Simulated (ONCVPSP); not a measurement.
## Building the ONCV potential for lead (PBE, scalar-relativistic).

Input for ONCVPSP 4.0.1:

```
# ATOM AND REFERENCE CONFIGURATION
# atsym  z   nc   nv     iexc    psfile
  Pb 82.00   12    3        4      upf
#
#   n    l    f
    1    0    2.00
    2    0    2.00
    2    1    6.00
    3    0    2.00
    3    1    6.00
    3    2   10.00
    4    0    2.00
    4    1    6.00
    4    2   10.00
    4    3   14.00
    5    0    2.00
    5    1    6.00
    5    2   10.00
    6    0    2.00
    6    1    2.00
#
# PSEUDOPOTENTIAL AND OPTIMIZATION
# lmax
    2
#
#   l,   rc,      ep,       ncon, nbas, qcut
    0    1.55    0.00    4    7    4.00
    1    2.90    0.00    4    7    2.60
    2    1.70    0.00    3    8    9.30
#
# LOCAL POTENTIAL
# lloc, lpopt,  rc(5),   dvloc0
    4    5    1.25    0.00
#
# VANDERBILT-KLEINMAN-BYLANDER PROJECTORs
# l, nproj, debl
    0    1    1.50
    1    2    1.30
    2    2    1.00
#
# MODEL CORE CHARGE
# icmod, fcfact, rcfact
    1    0.70    0.00
#
# LOG DERIVATIVE ANALYSIS
# epsh1, epsh2, depsh
   -2.00    5.00    0.02
#
# OUTPUT GRID
# rlmax, drl
    6.00    0.01
#
# TEST CONFIGURATIONS
# ncnf
    4
# nvcnf
#   n    l    f
    3
    5    2   10.00
    6    0    2.00
    6    1    1.00
#
    3
    5    2   10.00
    6    0    2.00
    6    1    0.00
#
    3
    5    2   10.00
    6    0    1.00
    6    1    0.00
#
    3
    5    2   10.00
    6    0    0.00
    6    1    0.00
#
```

Command:

```bash
oncvpsp.x < Pb.dat > Pb.out
```

Output (shortened: citation, most of the input echo, consistency checks and plot data are left out):

```
ONCVPSP  (Optimized Norm-Conservinng Vanderbilt PSeudopotential)
scalar-relativistic version 4.0.1

#   n    l    f        energy (Ha)
    1    0    2.00    -3.2390345E+03
    2    0    2.00    -5.7932867E+02
    2    1    6.00    -4.9682245E+02
    3    0    2.00    -1.3906926E+02
    3    1    6.00    -1.1541788E+02
    3    2   10.00    -9.1324673E+01
    4    0    2.00    -3.1486560E+01
    4    1    6.00    -2.3737587E+01
    4    2   10.00    -1.4776623E+01
    4    3   14.00    -4.8836788E+00
    5    0    2.00    -5.2978488E+00
    5    1    6.00    -3.1543832E+00
    5    2   10.00    -7.7824862E-01
    6    0    2.00    -4.4247095E-01
    6    1    2.00    -1.2853929E-01

Reference configufation results
  iterations    22
  all-electron total energy (Ha)   -2.08819075D+04

Begin loop to  construct optimized pseudo wave functions
and semi-local pseudopoentials for all angular momenta

Calculating optimized projector #   1

 for l=   0

    Fraction of norm inside rc  0.146783
    Optimizing pswf for qcut=   3.99 a_B^-1,  ecut=   7.95 Ha

optimize: ERROR ps0norm > uunorm, code will stop
```

The run stopped because the continuity conditions at rc already need more norm inside rc than the all-electron wave has, so norm conservation cannot be met.

The run took about 0.47 s on one core of a shared server CPU.
